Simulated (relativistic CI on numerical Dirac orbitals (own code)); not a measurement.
## One change at a time: Cm73+

Base calculation: Dirac-Coulomb-Breit CI, orbitals from a KLI potential per configuration, a model potential for QED, unscaled Slater integrals.

Configuration list (outside the closed core [Ne]): 3s2 3p6 3d5, 3s2 3p5 3d6, 3s2 3p4 3d7, 3s 3p6 3d6, 3p6 3d7, 3s 3p5 3d7, 3s2 3p6 3d4 4s, 3s2 3p6 3d4 4p, 3s2 3p4 3d6 4s, 3s2 3p5 3d5 4s, 3s2 3p6 3d4 4f, 3s2 3p6 3d3 4s2, 3s 3p6 3d5 4s. Levels of other configurations are missing.

The lowest level and the first level of each name with at least 55 % of one term (blank where a level has no safe partner in the second run):

| Level | Base (eV) | Shift (eV) |
| --- | --- | --- |
| 3s2 3p6 3d5 2D_5/2 | 0.000 | 0.000 |
| 3s2 3p6 3d5 2D_3/2 | 291.094 | -4.325 |
| 3s2 3p6 3d5 4G_9/2 | 478.840 | +0.349 |
| 3s2 3p6 3d5 2I_13/2 | 481.138 | -0.407 |
| 3s2 3p6 3d5 4D_1/2 | 488.644 | -0.057 |
| 3s2 3p6 3d5 2G_7/2 | 500.234 | -1.696 |
| 3s2 3p6 3d5 4F_5/2 | 504.909 | -1.725 |
| 3s2 3p6 3d5 2P_3/2 | 548.890 | -6.007 |
| 3s2 3p5 3d6 4H°_13/2 | 915.290 | +3.878 |
| 3s2 3p5 3d6 4I°_15/2 | 925.481 | +2.548 |

At this charge energies of transitions that change n are usually good to better than 1 %, and those within a shell (Δn = 0) to a few per cent.

(1) One thing was changed in a second run, which moved the levels as shown. Which?
A. Breit term removed
B. configuration mixing switched off
C. QED terms removed
D. one mean potential for all configurations
E. valence Slater integrals scaled by 0.9

## Answers

(1) E. Valence Slater integrals scaled by 0.9. Scaling acts on the splittings between terms and on the mixing, and leaves the fine structure of pure LS terms nearly alone; in jj coupling it moves the levels of one term differently.

LS names give the leading component of a level, which can be under half, so a name can repeat, a term be missing and a line seem to break the LS rules.

Cost: two timed runs behind this needed 1.5 s of wall time each, on one thread (processor not recorded).
